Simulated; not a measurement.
Trial structure: [SH3]+, start shape: pyramidal, angles summing to 284°.

```xyz
4

S      0.0000     0.0000     0.5271
H      1.1248     0.0000    -0.1757
H     -0.5624     0.9741    -0.1757
H     -0.5624    -0.9741    -0.1757
```
Charge +1, spin multiplicity 1.

Problem. Does this structure survive relaxation with frozen-core CCSD(T)/def2-TZVP, restricted, and what comes out?

Solution. After 4 energy evaluations the energy has fallen by 0.78 kcal/mol and the intended bonds are there, in a shape that is pyramidal, angles summing to 284°. The end point (C3v): minimum.

Final geometry:
Bond lengths (Å): S1–H2 1.356, S1–H3 1.356, S1–H4 1.356; angles (°): H2–S1–H3 94.5, H2–S1–H4 94.5, H3–S1–H4 94.5.

Bonds are judged by distance (1.2 times the sum of covalent radii, 1.32 for bridging hydrogen, 1.5 where pieces are held stiffly; atoms across a flat four-ring of two O, N, S or halogen bridges, and doubly bridged s-block atoms, are not joined).
